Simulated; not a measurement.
A set of 12 reactions (group exchange), with CCSD(T)/CBS values in kJ/mol:

```csv
reaction,ΔE
`CCCCC(=O)O` + `[SiH3]O[SiH3]` → `CC[SiH2]O[SiH3]` + `CCC(=O)O`,-36.8
`[SeH]C1BO1` + `C1CO1` → `[SeH]C1CO1` + `B1CO1`,7.7
`F/[C]([AlH2])=C\[SiH3]` + `CCOC=O` → `C[CH]([AlH2])OC=O` + `F/C=C/[SiH3]`,26.4
`C[SiH2][Al]([F])[F]` + `C[SiH3]` → `C[SiH2]C` + `[F][Al]([F])[SiH3]`,-4.3
`O=C([SiH3])[SeH]` + `C#COC=C` → `C#C[SeH]` + `C=COC(=O)[SiH3]`,-79.1
`O[Si]1(O[SiH3])CO1` + `F[CH2][AlH2]` → `F[CH]([AlH2])[SiH3]` + `O[Si]1(O)CO1`,109.9
`O[Si](O)(F)Cl` + `C=NCF` → `C=N[Si](O)(F)Cl` + `OCF`,85.6
`N=C([SiH3])[TeH]` + `C=CC` → `C=CC[TeH]` + `N=C[SiH3]`,23.6
`BO[SiH2]S` + GeH₄ → `BO[SiH2][GeH3]` + H₂S,53.0
`[AlH2][NH][SiH2][SiH3]` + `BCl` → `[SiH3][SiH2]BCl` + `[NH2][AlH2]`,58.2
`BC[SiH](F)Cl` + `B1[SiH2]S1` → `B[SiH]1BS1` + `C[SiH](F)Cl`,17.8
`[SeH]C1BO1` + CH₄ → `CC1BO1` + H₂Se,-1.2
```

Isolated molecules relaxed with PBE0-D4/def2-TZVP; ΔE leaves out vibrations. CCSD(T)/CBS adds triple-zeta CCSD(T) − MP2 to the extrapolated MP2 energy (def2 sets, frozen cores). This one scheme is used for every species. Double bonds are as drawn, so ΔE can hold a change between cis and trans. DFT in def2-TZVPP. B3LYP here is the variant with VWN-RPA as its local correlation; programs differ in this. def2 core potentials past Kr. For Ge, Se, Te outer-core shells are correlated without core-valence functions, which leaves a few kJ/mol of doubt a bond. Scalar relativity is left out up to krypton. One conformer a species, not always the lowest. Close contacts that the SMILES don't draw, and that count in the energies: O···Al 2.06 Å in `C[CH]([AlH2])OC=O`.

**Question.** Give the mean, mean absolute and largest difference (level minus CCSD(T)/CBS, kJ/mol) for: B3LYP-D4, ωB97X-V, B2PLYP, PBE, r2SCAN, B3LYP, HF/def2-TZVPP, SCS-MP2/def2-TZVPP, CCSD/def2-TZVPP, CCSD(T)/def2-TZVPP, MP2/def2-QZVPP, SCS-MP2/def2-QZVPP, MP2/CBS(def2), CCSD/CBS(def2). (Estimate.)

**Answer.** Computed: 
```json
{"level": "B3LYP-D4", "mean": "0.7", "mean absolute": "3.2", "largest": "10.6"}
{"level": "ωB97X-V", "mean": "-0.6", "mean absolute": "1.7", "largest": "-3.5"}
{"level": "B2PLYP", "mean": "1.2", "mean absolute": "1.8", "largest": "3.6"}
{"level": "PBE", "mean": "-2.6", "mean absolute": "8.0", "largest": "-19.1"}
{"level": "r2SCAN", "mean": "0.0", "mean absolute": "4.6", "largest": "10.8"}
{"level": "B3LYP", "mean": "0.4", "mean absolute": "2.5", "largest": "7.1"}
{"level": "HF/def2-TZVPP", "mean": "2.6", "mean absolute": "10.4", "largest": "26.6"}
{"level": "SCS-MP2/def2-TZVPP", "mean": "2.1", "mean absolute": "3.9", "largest": "9.8"}
{"level": "CCSD/def2-TZVPP", "mean": "-0.3", "mean absolute": "2.5", "largest": "-7.2"}
{"level": "CCSD(T)/def2-TZVPP", "mean": "-0.3", "mean absolute": "1.0", "largest": "-4.3"}
{"level": "MP2/def2-QZVPP", "mean": "2.5", "mean absolute": "3.0", "largest": "6.9"}
{"level": "SCS-MP2/def2-QZVPP", "mean": "2.4", "mean absolute": "3.5", "largest": "9.5"}
{"level": "MP2/CBS(def2)", "mean": "2.4", "mean absolute": "2.8", "largest": "6.6"}
{"level": "CCSD/CBS(def2)", "mean": "0.0", "mean absolute": "1.7", "largest": "4.2"}
```

The largest T1 diagnostic in the set is 0.020, for `B[SiH]1BS1` (customary mark 0.02).

CCSD(T)/CBS is a level of theory with its own doubt, and the functionals carry their triple-zeta basis error, so these figures describe this set and don't rank the functionals.

Wall-clock times of runs on species here (3 to 17 atoms): PBE0-D4/def2-TZVPP single point (47 runs), 0.25 to 8 s each on 2 to 4 threads, plus one NVIDIA H100 GPU for 3 of the runs; B3LYP-D4/def2-TZVPP single point (47 runs), 0.25 to 8 s each on 2 to 4 threads, plus one NVIDIA H100 GPU for 3 of the runs; CCSD(T)/def2-QZVPP single point (7 runs), 4.8 to 77 s each on 2 threads, plus one NVIDIA H100 GPU for one of the runs; MP2/def2-QZVPP single point (39 runs), 3.6 to 36 s each on 2 to 4 threads, plus one NVIDIA H100 GPU for 3 of the runs; CCSD(T)/def2-TZVPP single point (47 runs), 0.3 s to 7.3 min each on 2 to 4 threads, plus one NVIDIA H100 GPU for 4 of the runs; PBE0-D4/def2-TZVP vibrational analysis (33 runs), 1.7 s to 3.2 min each on 2 to 4 threads. They ran on various AMD EPYC, Arm Neoverse and Intel Xeon processors (where recorded). Some hosts and some GPUs were shared, so the times are rough. The program was a development build.
